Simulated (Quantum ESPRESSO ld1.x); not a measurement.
ld1.x (Quantum ESPRESSO 7.5) input

```
 &input
    atom='S',
    iswitch=1,
    rel=1,
    lsd=1,
    dft='SLA-VWN',
    config='[Ne] 3s2 3p3',
    verbosity='high',
    prefix='ld1',
    max_out_wfc=37,
    file_charge='ld1.rho',
 /
```

Command: `OMP_NUM_THREADS=1 ld1.x < ld1.in > ld1.out`

Output:

```
     Program LD1 v.7.5 starts

     --------------------------- All-electron run ----------------------------

     scalar relativistic calculation

     atomic number is 16.00
     dft =SLA-VWN   lsd =1 sic =0 latt =0  beta=0.20 tr2=1.0E-14
     Exchange-correlation= SLA-VWN
                           (   1   2   0   0   0   0   0)
     mesh =1923 r(mesh) =  99.82426 a.u. xmin = -8.00 dx = 0.00800
     1 Ry =  13.60569312 eV, c = 137.03599908

     n l     nl                  e(Ry)          e(Ha)          e(eV)
     1 0     1S 1( 1.00)    -177.056338631     -88.528169315  -2408.9742089
     2 0     2S 1( 1.00)     -16.347302256      -8.173651128   -222.4163779
     2 1     2P 1( 3.00)     -12.364335355      -6.182167678   -168.2253525
     3 0     3S 1( 1.00)      -2.110149822      -1.055074911    -28.7100509
     3 1     3P 1( 3.00)      -1.314166612      -0.657083306    -17.8801476
     1 0     1S 2( 1.00)    -177.019080040     -88.509540020  -2408.4672799
     2 0     2S 2( 1.00)     -16.305532746      -8.152766373   -221.8480748
     2 1     2P 2( 3.00)     -12.312465507      -6.156232754   -167.5196273
     3 0     3S 2( 1.00)      -1.884486852      -0.942243426    -25.6397498
     3 1     3P 2( 0.00)      -1.106226416      -0.553113208    -15.0509771

     final scf error:  9.1E-15 reached in  23 iterations

     Etot =    -794.956916 Ry,    -397.478458 Ha,  -10815.939839 eV
     Total magnetization:    3.00 Bohr mag.

     Ekin =     797.394610 Ry,     398.697305 Ha,   10849.106366 eV
     Encl =   -1886.098466 Ry,    -943.049233 Ha,  -25661.676931 eV
     Eh   =     341.720357 Ry,     170.860178 Ha,    4649.342306 eV
     Exc  =     -47.973416 Ry,     -23.986708 Ha,    -652.711580 eV

     normalization and overlap integrals

     s(1S/1S) =  1.000000  <r> =   0.0972  <r2> =    0.0127  r(max) =   0.0635
     s(1S/2S) = -0.001061
     s(1S/3S) = -0.000341
     s(2S/2S) =  1.000000  <r> =   0.4811  <r2> =    0.2757  r(max) =   0.3904
     s(2S/3S) = -0.000176
     s(2P/2P) =  1.000000  <r> =   0.4435  <r2> =    0.2462  r(max) =   0.3248
     s(2P/3P) = -0.000130
     s(3S/3S) =  1.000000  <r> =   1.6293  <r2> =    3.0647  r(max) =   1.3929
     s(3P/3P) =  1.000000  <r> =   1.8712  <r2> =    4.1158  r(max) =   1.5333
     s(1S/1S) =  1.000000  <r> =   0.0971  <r2> =    0.0127  r(max) =   0.0635
     s(1S/2S) = -0.001061
     s(1S/3S) = -0.000339
     s(2S/2S) =  1.000000  <r> =   0.4806  <r2> =    0.2748  r(max) =   0.3904
     s(2S/3S) = -0.000175
     s(2P/2P) =  1.000000  <r> =   0.4428  <r2> =    0.2452  r(max) =   0.3248
     s(2P/3P) = -0.000126
     s(3S/3S) =  1.000000  <r> =   1.6507  <r2> =    3.1627  r(max) =   1.3818
     s(3P/3P) =  1.000000  <r> =   1.9413  <r2> =    4.4748  r(max) =   1.5580

     ------------------------ End of All-electron run ------------------------
```

Run on one thread of a shared host, so times are rough (Intel(R) Xeon(R) Processor @ 2.60GHz): 0.69 s of CPU time, 0.91 s wall, 23 iterations on 1923 mesh points.
